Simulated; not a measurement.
Sn2+, 48 electrons, occupied as [Kr] 4d10 5s2 (the NIST ground configuration). All-electron calculation, Dirac Kohn-Sham, Wu-Cohen GGA, spin-unpolarised, spherical densities, finite nucleus; Fermi nuclear charge, rms radius 4.6519 fm. Program: a radial shooting solver on a logarithmic mesh with Libxc functionals.

Radial electron density D(r) = 4 pi r^2 rho(r):

r (bohr),D(r) (e/bohr)
0.00133,2.595
0.001536,3.324
0.001759,4.188
0.002032,5.328
0.002328,6.664
0.002689,8.404
0.003105,10.54
0.003557,12.98
0.004108,16.06
0.004707,19.49
0.005436,23.69
0.006228,28.20
0.007192,33.49
0.008306,39.20
0.009517,44.79
0.01099,50.64
0.01259,55.76
0.01454,60.33
0.01666,63.45
0.01924,65.14
0.02222,65.01
0.02546,63.39
0.0294,60.66
0.03368,58.03
0.0389,56.41
0.04457,57.05
0.05147,60.68
0.05944,67.00
0.0681,74.02
0.07865,80.15
0.09011,82.39
0.1041,79.59
0.1192,72.73
0.1377,64.01
0.159,57.94
0.1822,57.32
0.2104,61.58
0.2411,66.50
0.2784,67.25
0.3189,60.77
0.3683,47.63
0.4254,33.31
0.4874,23.85
0.5629,20.39
0.6449,21.54
0.7447,23.38
0.8532,22.87
0.9854,19.42
1.138,14.45
1.304,9.966
1.506,6.360
1.725,4.109
1.992,2.605
2.283,1.673
2.636,0.9802
3.044,0.5079
3.488,0.2362
4.028,0.08722
4.615,0.02732
5.33,0.006052
6.106,0.001080
7.052,0.0001219

D(r) has 4 maxima, at r = 0.0205, 0.0901, 0.263, 0.781 bohr, and minima at 0.0402, 0.172, 0.572 bohr, inside which lie 2.03, 11.16, 29.02 electrons.

The run behind this took 0.11 s of wall time on one thread (processor not recorded).
